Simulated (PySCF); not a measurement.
**What builds the second ionisation energy along the halogens**

Calculated with PySCF 2.14 from differences of total energies of unrestricted determinants, without spin-orbit coupling. Each column adds one step, in eV (sums use unrounded values): valence MP2, valence CCSD, valence triples, then the next inner shell at CCSD(T) (Cl 2s 2p, Br 3s 3p 3d, I 4s 4p 4d, At 5s 5p 5d). References (NIST) marked * lie between the lowest fine-structure levels; the others compare directly ((s) semi-empirical, (t) theoretical).

| element | UHF | + MP2 | + CCSD | + (T) | + inner shell | sum | reference |
| --- | --- | --- | --- | --- | --- | --- | --- |
| Cl [Ne] 3s2 3p4 → [Ne] 3s2 3p3 (def2-TZVPPD, non-relativistic) | 22.579 | 0.764 | 0.111 | 0.029 | 0.014 | 23.498 | 23.771 |
| Br [Ar] 3d10 4s2 4p4 → [Ar] 3d10 4s2 4p3 (def2-TZVPPD, non-relativistic) | 20.251 | 0.676 | 0.118 | 0.024 | 0.034 | 21.104 | 21.409 |
| I [Kr] 4d10 5s2 5p4 → [Kr] 4d10 5s2 5p3 (def2-TZVPPD with the def2 core potential (28 electrons), ECP) | 17.684 | 0.599 | 0.128 | 0.022 | 0.088 | 18.521 | 18.750 |
| At [Xe] 4f14 5d10 6s2 6p4 → [Xe] 4f14 5d10 6s2 6p3 (def2-TZVPPD with the def2 core potential (60 electrons), ECP) | 16.644 | 0.607 | 0.126 | 0.022 | 0.095 | 17.494 | 17.88 ± 0.02 (s) * |

What remains against the references is mostly basis incompleteness and, for starred values, spin-orbit coupling.

These are valence bases, so the inner-shell step is incomplete.
